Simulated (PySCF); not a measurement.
Constitutional and geometric isomers with formula C2H6BN. Gas-phase values, no solvent. One relaxed conformer stands for each flexible species; it need not be the lowest. Strings in code marks are SMILES.

Computed with PBE-D3(BJ)/def2-TZVP // B3LYP-D3(BJ)/def2-TZVP in PySCF 2.14.0. All candidates: neutral, multiplicity 1. Excitations are Tamm–Dancoff values on a coarser integration grid. The basis has no diffuse functions, so Rydberg states are missing or too high.

| Property | Result |
|---|---|
| T1 excitation (TDA) | 3.96 eV |
| LUMO | -1.65 eV |
| brightest of the four lowest singlets (TDA) | 6.30 eV |

**Question.** Say which member has these values.
A. `C=BNC`
B. `B/C=C/N`
C. `C=CBN` (C–C–B–N torsion 180°)
D. `C=NBC`

**Answer.** C, `C=CBN` (C–C–B–N torsion 180°). The others give `C=BNC`: 4.18 eV, -0.23 eV, 6.09 eV; `B/C=C/N`: 3.28 eV, -1.83 eV, 5.56 eV; `C=NBC`: 4.08 eV, -1.85 eV, 6.04 eV
